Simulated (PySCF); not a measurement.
CH7AlO3Si, SMILES C[SiH2][O][Al]([OH])[OH].

Geometry: B3LYP-D3(BJ)/def2-SVP. The structure was generated by enumeration; whether it is a known compound was not checked. The values are those of a single conformer.

Two levels are set side by side: PBE/def2-TZVP (PySCF) and PBE0/def2-TZVP (PySCF). Same geometry, gas phase. Differences are taken from unrounded values.

```csv
quantity,PBE
orbital gap (eV),5.59
highest occupied level (eV),-7.02
lowest empty level (eV),-1.42
dipole moment (D),1.60
mean polarisability (bohr³),71.9
```

Task: These are the PBE values. What does PBE0 give? (The exact figures need the calculation; the answer reports its results.)

Result: 
```json
[
 {"quantity": "orbital gap (eV)", "PBE0": "7.88", "PBE minus PBE0": "-2.28"},
 {"quantity": "highest occupied level (eV)", "PBE0": "-8.43", "PBE minus PBE0": "1.41"},
 {"quantity": "lowest empty level (eV)", "PBE0": "-0.55", "PBE minus PBE0": "-0.87"},
 {"quantity": "dipole moment (D)", "PBE0": "1.61", "PBE minus PBE0": "-0.01"},
 {"quantity": "mean polarisability (bohr³)", "PBE0": "67.6", "PBE minus PBE0": "4.2"}
]
```

PBE's occupied levels lie high since its potential decays too fast outside the molecule; exact exchange lowers them and widens the gap. PBE's more diffuse valence density responds more strongly to a field. Differences between two approximate levels are no errors against the true value.

Rough cost on one machine, each run with all the roots and properties that it gave: PBE0 against PBE within a factor of 2.
